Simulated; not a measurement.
The numbers below are computed, except where a source is named.
The hassium ion Hs+, 107 electrons, occupied as [Rn] 5f14 6d6.25 7s0.75 (fractional occupations, a model configuration).

Code: a radial shooting solver on a logarithmic mesh with Libxc functionals. Model: scalar-relativistic Kohn-Sham, r2SCAN, spin-unpolarised, spherical densities, finite nucleus; meta-GGA in the generalised Kohn-Sham scheme; Fermi nuclear charge, rms radius 5.97 fm (estimated from 0.836 A^(1/3) + 0.57 fm).

Energy parts (Ry):
part                        energy
total                  -85060.1531
kinetic                109255.1991
electron-nucleus      -223658.3845
Hartree                 30614.7183
exchange-correlation    -1271.6859

Orbitals (lengths in bohr, moments of r in powers of bohr; r(max) is where P^2 peaks):
| orbital | occ. | eigenvalue (Ry) | r(max) |
|---|---|---|---|
| 1s | 2 | -12811.48 | 0.005801 |
| 2s | 2 | -2565.363 | 0.03681 |
| 2p | 6 | -1976.450 | 0.03346 |
| 3s | 2 | -681.8902 | 0.1059 |
| 3p | 6 | -523.4826 | 0.1132 |
| 3d | 10 | -419.3653 | 0.09364 |
| 4s | 2 | -191.4063 | 0.2348 |
| 4p | 6 | -139.9596 | 0.2595 |
| 4d | 10 | -100.1167 | 0.2621 |
| 4f | 14 | -62.04822 | 0.2222 |
| 5s | 2 | -47.93931 | 0.4718 |
| 5p | 6 | -31.15426 | 0.5351 |
| 5d | 10 | -16.90621 | 0.5902 |
| 5f | 14 | -3.78504 | 0.6684 |
| 6s | 2 | -8.38608 | 0.9556 |
| 6p | 6 | -4.13239 | 1.162 |
| 6d | 6.25 | -0.94407 | 1.580 |
| 7s | 0.75 | -1.08822 | 2.310 |

The highest occupied level is 6d at -12.845 eV. The electron density at the nucleus is 2.819e+07 e/bohr^3 (large components only). The density falls to 0.001 e/bohr^3 at r = 4.23 bohr.

Timing: the calculation behind this took 0.16 s of wall time on one thread (processor not recorded).
